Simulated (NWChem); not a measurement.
```csv
,SMILES,formula,geometry optimised at
A,[SiH3][O][Mg][Br],MgSiH3OBr,B3LYP/6-31G* (spherical d)
B,[Cl][Mg][SeH],MgHSeCl,PBE0/def2-SVP
C,N[Si](N)(F)Cl,SiN2H4ClF,PBE0/def2-SVP
D,O(BF)C,CH4BFO,PBE-D3(BJ)/def2-SVP
```

Q: Rank by dipole moment, lowest first, as NWChem gives it at B3LYP/6-31G*. Flexible species stand in one conformer each, which need not be the lowest.

A: A (0.33 D), B (1.06 D), D (1.54 D), C (2.82 D)
